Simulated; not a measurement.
Two structures, one formula

The two ends of one reaction step of CH₈OSi₂, singlet (PBE0-D4/def2-TZVP).

A:

```xyz
12
angstrom
Si -1.1127 -0.1700 0.3296
Si 0.4174 -1.9133 -0.0488
H -1.9304 0.0134 -0.9076
O -0.3736 1.2435 0.7423
C 0.5104 1.9186 -0.1209
H -2.0124 -0.5043 1.4615
H 1.3269 -1.5958 -1.1849
H 1.2500 -2.1730 1.1569
H -0.3318 -3.1548 -0.3882
H 1.4001 1.3164 -0.3406
H 0.0261 2.1803 -1.0691
H 0.8302 2.8389 0.3701
```

B:

```
12
angstrom
Si -1.6525 -0.6550 0.3280
Si 0.3220 -1.8245 -0.3300
H -1.2462 1.4101 -0.9983
O -0.9670 1.1674 -0.1093
C 0.3669 1.6257 0.1626
H -1.1648 -0.4509 1.7547
H 0.5415 -1.7376 -1.8094
H 1.6402 -1.4596 0.2826
H 0.1001 -3.2696 -0.0226
H 0.5716 1.3468 1.1931
H 1.0835 1.1372 -0.4994
H 0.4047 2.7100 0.0482
```

Program: an electronic-structure code. Basis: def2-TZVPP. Cores are frozen in the correlated methods. B3LYP uses VWN-RPA correlation.

Q: Which structure is lower at CCSD(T), and by how much? (To be estimated.)

A: The calculation gives: A, by 2.264 eV (electronic energy, against the other). By their contacts, A is CH₈OSi₂ ([CH3][O][SiH2][SiH3]) and B is CH₈OSi₂ ([CH3][OH][SiH][SiH3]).

All methods give the same order:

| method | E(B) − E(A) (eV) |
| --- | --- |
| SPW92 | 2.070 |
| PBE-D4 | 2.100 |
| BLYP-D4 | 2.156 |
| r2SCAN-D4 | 2.335 |
| B97M-V | 2.214 |
| PBE0-D4 | 2.217 |
| B3LYP-D4 | 2.257 |
| r2SCAN0-D4 | 2.366 |
| BHLYP-D4 | 2.392 |
| CAM-B3LYP-D4 | 2.346 |
| wB97X-V | 2.365 |
| wB97M-V | 2.186 |
| B2PLYP | 2.341 |
| PBE-QIDH | 2.360 |
| RPA on PBE | 2.213 |
| HF | 2.582 |
| MP2 | 2.380 |
| CCSD | 2.307 |
| CCSD(T) | 2.264 |

The T1 diagnostic stays at or below 0.013.

Labels in which every atom is bracketed show which atoms are joined, not bond orders.

For scale, one of the runs: CCSD(T)/def2-TZVPP, 258 basis functions (an equivalent command: `dft run in.yaml --threads 4`). The run took 100 s on 4 CPU threads (shared host), with 5.6 GiB of host memory at its peak.
